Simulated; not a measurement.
Task: Species: At80+. Configuration: [He] 2s2 2p1. Calculated with a radial shooting solver on a logarithmic mesh with Libxc functionals: scalar-relativistic Kohn-Sham, LDA (Slater exchange, VWN5 correlation), spin-polarised, spherical densities, finite nucleus; open shells are filled with parallel spins first (spin-orbit coupling, left out, can overturn this in heavy ions); Fermi nuclear charge, rms radius 5.5391 fm. Some entries of the table are withheld. Estimate them.

orbital,occ.,eigenvalue (eV),r(max) (bohr)
1s up,1,-105997.9,0.009298
1s down,1,-105969.4,0.009297
2s up,1,-26271.56,(1)
2s down,1,-26222.95,(2)
2p up,1,-23846.45,0.04412
2p down,0,-23790.79,0.04416

Result: 
(1) 2s up r(max) (bohr): 0.05320
(2) 2s down r(max) (bohr): 0.05322

The run behind this took 0.06 s of wall time on one thread (processor not recorded).
